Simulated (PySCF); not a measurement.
Structure problem from calculated spectra and properties.

Formula: C8H11P.

| Property | Result |
| --- | --- |
| Triplet | lowest triplet excitation (Tamm–Dancoff): 3.92 eV [TDA CAM-B3LYP/def2-SVPD] |
| NMR, other nuclei | isotropic shieldings of nuclei other than C and H, by class: 354 (1 P) ppm [GIAO PBE/pcSseg-1] |
| 1H NMR | chemical shifts (computed TMS as zero) by class: 7.31 (2 H), 7.30 (2 H), 7.19 (1 H), 1.18 (6 H) ppm [GIAO PBE/pcSseg-1] |
| UV, first state | lowest singlet excitation: 5.20 eV (238 nm, f = 0.004) [TDDFT CAM-B3LYP/def2-SVPD] |
| Rotational structure | rotational constants A, B, C: 2.857, 0.922, 0.770 GHz [PBE0-D3(BJ)/def2-SVP] |
| Polarisability | 120.2 au [CAM-B3LYP/def2-SVPD] |
| Valence photoelectron | vertical ionisation energy: 8.11 eV [ΔSCF CAM-B3LYP/def2-SVPD] |
| 13C NMR | chemical shifts (computed TMS as zero) by class: 148.7 (1 C), 132.7 (2 C), 131.3 (2 C), 129.9 (1 C), 17.8 (2 C) ppm [GIAO PBE/pcSseg-1] |
| UV, strongest line | among the 10 lowest singlet transitions: S8 at 7.00 eV (177 nm, f = 0.581) [TDDFT CAM-B3LYP/def2-SVPD] |
| Dipole | 1.23 D [CAM-B3LYP/def2-SVPD] |

Electronic properties: PySCF, gas phase, density fitting. Levels stand in brackets. Isolated species at its PBE0-D3(BJ)/def2-SVP geometry (one conformer only). Each NMR value is the plain mean over a class of atoms that symmetry, rotation or inversion makes alike.

Question: What is the compound? Reason from the data.

Answer: Numbering: `[CH3:1][P:2]([CH3:3])[c:4]1[cH:5][cH:6][cH:7][cH:8][cH:9]1`. 8 carbons fall into 5 classes; from least to most shielded: substituted aromatic carbon [C4] (148.7 ppm), aromatic CH carbon [C5/C9] (132.7 ppm, 2 C, up to 7.0 ppm apart in this geometry), aromatic CH carbon [C6/C8] (131.3 ppm, 2 C), aromatic CH carbon [C7] (129.9 ppm), chain sp3 carbon bound to phosphorus [C1/C3] (17.8 ppm, 2 C, up to 8.2 ppm apart in this geometry). Hydrogen classes from least to most shielded: 2 H on the meta carbons, C6/C8 (7.31 ppm), 2 H on the ortho carbons, C5/C9 (7.30 ppm), 1 H on the para carbon, C7 (7.19 ppm), 6 H on 2 like atoms (sp3 carbon bound to phosphorus), C1/C3 (1.18 ppm). The other shieldings belong to: 354 ppm, phosphine phosphorus [P2]. The first electron is taken from the HOMO, whose largest Löwdin shares are 0.46 on the phosphine phosphorus, 0.11 on the substituted aromatic carbon, 0.09 on an sp3 carbon bound to phosphorus and 0.07 on an sp3 carbon bound to phosphorus. The optimised geometry has point group C1 and is an asymmetric top. Structure: `c1c(P(C)C)cccc1`. Computed isomers that give other values at the same levels: `C=CP1C=CC(C)C=C1` (rotational constant A: 3.500 GHz; this holds for the one conformer computed); `C=Cc1c[pH]c(C)c1C` (rotational constant A: 2.165 GHz; this holds for the one conformer computed); `Cc1ccpc(C)c1C` (rotational constant A: 1.868 GHz; this holds for the one conformer computed). The assignments are read from this structure; whether some other isomer fits the data as well wasn't checked.

Conformer computed: `[CH3:1][P:2]([CH3:3])[c:4]1[cH:5][cH:6][cH:7][cH:8][cH:9]1`: C1–P2–C4–C5 -76°.

Wall times with 20 atoms in the input: PBE/pcSseg-1 NMR shielding, 45 s; TDDFT CAM-B3LYP/def2-SVPD, 2.8 min; PBE0-D3(BJ)/def2-SVP geometry optimisation (4 runs), 2.7 to 5.5 min each. They ran on one thread of various AMD EPYC and Arm Neoverse processors (where recorded). Each time covers all that its run computed. Some hosts were shared with other jobs.
